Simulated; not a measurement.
Compare A (`OC(S)[SiH2]F`) with its isomer B (`OC(F)([SiH3])S`).

Isolated molecules relaxed with PBE0-D4/def2-TZVP; ΔE leaves out vibrations. CCSD(T)/CBS is the MP2 limit (def2-TZVPP, def2-QZVPP) plus CCSD(T) − MP2 in def2-TZVPP, frozen cores. DFT in def2-TZVPP. B3LYP here is the variant with VWN-RPA as its local correlation; programs differ in this. Each species was taken in one conformer, which may not be the lowest.

(1) Which is lower in electronic energy at CCSD(T)/CBS, and by how much? (Best estimate.)

(2) Give E(B) − E(A) in kJ/mol with CCSD(T)/def2-TZVPP, CCSD/def2-TZVPP, MP2/def2-TZVPP, B3LYP, r2SCAN-D4, PBE-D4, B2PLYP. (Best estimate.)

Largest T1 diagnostic: 0.013.

Results:

(1) Computed: A, by 195.4 kJ/mol.

(2) Computed: CCSD(T)/def2-TZVPP 190.7, CCSD/def2-TZVPP 194.1, MP2/def2-TZVPP 201.4, B3LYP 185.9, r2SCAN-D4 182.7, PBE-D4 172.6, B2PLYP 191.8. None reverses the order clearly.

From PBE to PBE0 (25 % exact exchange), in def2-TZVPP and without D4, E(B) − E(A) moves by +9.3 kJ/mol.

Wall times of runs on species here (10 atoms): PBE-D4/def2-TZVPP single point (2 runs), 2 to 2.5 s each; CCSD(T)/def2-TZVPP single point (2 runs), 2 to 2.5 min each. They ran on 4 threads of Arm Neoverse V1 or Arm Neoverse V2. The hosts were shared, so the times are rough. The program was a development build.
